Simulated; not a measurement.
Reactions of H8OSi3, SMILES `O[SiH2][SiH2][SiH3]`.

Program: an electronic-structure code. Geometries: PBE0-D4/def2-TZVP. ΔE: electronic, gas phase. CBS: MP2 limit from def2 TZ/QZ plus the TZ coupled-cluster correction, frozen cores. This one scheme is used for every species. Functionals use def2-TZVPP. No spin–orbit coupling; open shells (•) take unrestricted orbitals. Elements past krypton have def2 core potentials. For Ga, Ge, Se, Sn outer-core shells are correlated without core-valence functions, which leaves a few kJ/mol of doubt a bond. Scalar relativity is left out up to krypton. One conformer a species, not always the lowest.

```
                                                                               reaction  B2PLYP (kJ/mol)
                                            `O[SiH2][SiH2][SiH3]` → `O[SiH]` + disilane              171
              `O[SiH2][SiH2][SiH3]` + `N=C(O)Cl` → `O/C(Cl)=N/[SiH3]` + `O[SiH2][SiH3]`              -46
                            `O[SiH2][SiH2][SiH3]` + `O=CO` → `O=CO[SiH2][SiH2]O` + SiH₄              -86
             `O[SiH2][SiH2][SiH3]` + `[NH2][GaH2]` → `[NH2][GaH][SiH2][SiH3]` + silanol              -29
                                   `O[SiH2][SiH2][SiH3]` → `[SiH3]`• + `O[SiH2][SiH2]`•              308
            `O[SiH2][SiH2][SiH3]` + `FCN[SiH2]F` → `FCN[SiH2][SiH3]` + `O[SiH2][SiH2]F`               44
                  `O[SiH2][SiH2][SiH3]` + `O[SiH2]S` → `[SiH3][SiH2]O[SiH2]S` + silanol              -98
  `O[SiH2][SiH2][SiH3]` + `[SH][SnH2][SeH]` → `O[SiH2][SiH2][SeH]` + `[SiH3][SnH2][SH]`               -5
`O[SiH2][SiH2][SiH3]` + `C[SiH2][O][GeH3]` → `O[SiH2][O][GeH3]` + `C[SiH2][SiH2][SiH3]`              -27
    `O[SiH2][SiH2][SiH3]` + `BN(CC)C(C)(C)C` → `BN([SiH2][SiH3])C(C)(C)C` + `CC[SiH2]O`              -91
```

Q: Give the CCSD(T)/CBS values in the same order. (Best estimate.)

A: the program gave: 182, -40, -83, -30, 328, 46, -96, -6, -28, -91 kJ/mol.

Largest T1 diagnostic: 0.016, for `O=CO`.

Wall-clock times of runs on species here (4 to 24 atoms): PBE0-D4/def2-TZVPP single point (28 runs), 0.3 to 9 s each on 2 to 5 threads, plus one NVIDIA H100 GPU for 3 of the runs; PBE0-D4/def2-TZVP vibrational analysis (19 runs), 6 s to 5.4 min each on 2 to 4 threads. They ran on various AMD EPYC, Arm Neoverse and Intel Xeon processors (where recorded). Some hosts and some GPUs were shared, so the times are rough. The program was a development build.
